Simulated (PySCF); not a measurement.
Isomers of CH7NSi2. Isolated molecules, 0 K electronic values unless said otherwise. One relaxed conformer stands for each flexible species; it need not be the lowest. Strings in code marks are SMILES.

The four lowest singlet excitations (Tamm–Dancoff). Calculation: PBE-D3(BJ)/def2-TZVP in PySCF. Excitations are Tamm–Dancoff values on a coarser integration grid. The basis has no diffuse functions, so Rydberg states are missing or too high.

```
state  energy (eV)  wavelength (nm)  oscillator strength
-----  -----------  ---------------  -------------------
S1            3.41              364                0.002
S2            5.25              236                0.008
S3            5.57              222                0.046
S4            5.75              216                0.002
```

Q: Say which member gives these states.
A) `C/[SiH]=[SiH]\N`
B) `[SiH3]/C=N/[SiH3]`
C) `C=[Si](N)[SiH3]`
D) `C/[SiH]=[SiH]/N`

A: B, `[SiH3]/C=N/[SiH3]`
